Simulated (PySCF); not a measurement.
**Ionisation energy of Bk⁸⁷⁺ by level of theory**

Bk⁸⁷⁺ [Ne] (1S) → Bk⁸⁸⁺ [He] 2s2 2p5 (2P), as a difference of total energies. All numbers are calculated (PySCF 2.14, the spin-free X2C one-electron Hamiltonian (Gaussian nucleus), in an uncontracted even-tempered set (18 s from 78 bohr⁻², ratio 2.2; 13 p from 100 bohr⁻², ratio 2.2; 5 d from 390 bohr⁻², ratio 2.4; 5 f from 580 bohr⁻², ratio 2.4; 4 g from 870 bohr⁻², ratio 2.4)). Correlated levels: nothing frozen; virtual orbitals above 40 to 60 times the deepest correlated orbital energy dropped. The calculations carry no spin-orbit coupling.

| method | ionisation energy (eV) |
| --- | --- |
| UHF | 29843.1 |
| LDA | 29832.6 |
| PBE | 29836.1 |
| PBE0 | 29838.3 |
| r2SCAN | 29845.0 |
| r2SCANh | 29845.0 |
| PBEsol | 29833.1 |
| MP2 (all electrons) | 29845.3 |
| SCS-MP2 (all electrons) | 29845.1 |

**Question.** How much does correlation contribute at MP2 (all electrons)?

**Answer.** 29845.3 − (29843.1) = 2.2 eV, measured against UHF.

A first-order spin-orbit estimate (lowest level to lowest level, LS coupling) adds -1467.5 eV.

For this ion Breit and QED terms and the two-electron picture change, all absent here, outweigh the differences among the correlated methods.

For comparison: 28380 ± 250 eV (theoretical estimate listed by NIST; NIST Atomic Spectra Database, ionization energies).
